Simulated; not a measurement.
Reactions of `C=CCCO`.

Computed with an electronic-structure code on PBE0-D4/def2-TZVP structures; ΔE is electronic, products minus reactants. CBS: MP2 limit from def2 TZ/QZ plus the TZ coupled-cluster correction, frozen cores. This one scheme is used for every species. Functionals use def2-TZVPP. def2 core potentials past Kr. For Ga, I outer-core shells are correlated without core-valence functions, which leaves a few kJ/mol of doubt a bond. Scalar relativity is left out up to krypton. Each species was taken in one conformer, which may not be the lowest. Close contacts that the SMILES don't draw, and that count in the energies: Ga···O 2.12 Å in `OC[O][GaH][F]`.

```json
{"reaction": "`C=CCCO` + `CCCCCC` → `CCCCCCCCO` + `C=C`", "CCSD/CBS(def2) (kcal/mol)": "2.0", "B2PLYP (kcal/mol)": "2.3", "MP2/CBS(def2) (kcal/mol)": "3.0", "ωB97M-V (kcal/mol)": "2.7", "CCSD(T)/CBS(def2) (kcal/mol)": "2.3"}
{"reaction": "`C=CCCO` + `[CH3][AlH][OH]` → `C=[CH][Al]([CH3])[OH]` + `CCO`", "CCSD/CBS(def2) (kcal/mol)": "-9.3", "B2PLYP (kcal/mol)": "-9.9", "MP2/CBS(def2) (kcal/mol)": "-9.2", "ωB97M-V (kcal/mol)": "-8.9", "CCSD(T)/CBS(def2) (kcal/mol)": "-9.2"}
{"reaction": "`C=CCCO` + `OB[SiH3]` → `OCOB[SiH3]` + `C=CC`", "CCSD/CBS(def2) (kcal/mol)": "4.5", "B2PLYP (kcal/mol)": "3.1", "MP2/CBS(def2) (kcal/mol)": "5.6", "ωB97M-V (kcal/mol)": "3.5", "CCSD(T)/CBS(def2) (kcal/mol)": "4.5"}
{"reaction": "`C=CCCO` + `[OH][GaH][F]` → `OC[O][GaH][F]` + `C=CC`", "CCSD/CBS(def2) (kcal/mol)": "-2.7", "B2PLYP (kcal/mol)": "-3.6", "MP2/CBS(def2) (kcal/mol)": "-1.4", "ωB97M-V (kcal/mol)": "-3.9", "CCSD(T)/CBS(def2) (kcal/mol)": "-2.8"}
{"reaction": "`C=CCCO` + `C[SiH2]O` → `C=CO[SiH2]C` + `CCO`", "CCSD/CBS(def2) (kcal/mol)": "7.7", "B2PLYP (kcal/mol)": "5.7", "MP2/CBS(def2) (kcal/mol)": "8.6", "ωB97M-V (kcal/mol)": "6.3", "CCSD(T)/CBS(def2) (kcal/mol)": "7.7"}
{"reaction": "`C=CCCO` + HI → `C=CCI` + CH₃OH", "CCSD/CBS(def2) (kcal/mol)": "2.4", "B2PLYP (kcal/mol)": "1.6", "MP2/CBS(def2) (kcal/mol)": "0.5", "ωB97M-V (kcal/mol)": "4.2", "CCSD(T)/CBS(def2) (kcal/mol)": "2.0"}
{"reaction": "`C=CCCO` + `CO[SiH2]OC` → `C=CC[SiH](OC)OC` + CH₃OH", "CCSD/CBS(def2) (kcal/mol)": "-7.5", "B2PLYP (kcal/mol)": "-7.5", "MP2/CBS(def2) (kcal/mol)": "-8.0", "ωB97M-V (kcal/mol)": "-7.9", "CCSD(T)/CBS(def2) (kcal/mol)": "-7.6"}
```

Largest T1 diagnostic: 0.015, for `[OH][GaH][F]`.

Wall-clock times of runs on species here (2 to 27 atoms): PBE0-D4/def2-TZVPP single point (19 runs), 0.35 to 23 s each on 2 to 5 threads, plus one NVIDIA H100 GPU for 4 of the runs; wB97M-V/def2-TZVPP single point (19 runs), 1.2 to 25 s each on 2 to 5 threads, plus one NVIDIA H100 GPU for 4 of the runs; PBE0-D4/def2-TZVP relaxation (19 runs), 2 to 71 s each on 2 to 5 threads, plus one NVIDIA H100 GPU for 5 of the runs; PBE0-D4/def2-TZVP vibrational analysis (13 runs), 3.6 s to 3.4 min each on 2 to 4 threads. They ran on various AMD EPYC, Arm Neoverse and Intel Xeon processors (where recorded). Some hosts and some GPUs were shared, so the times are rough. The program was a development build.
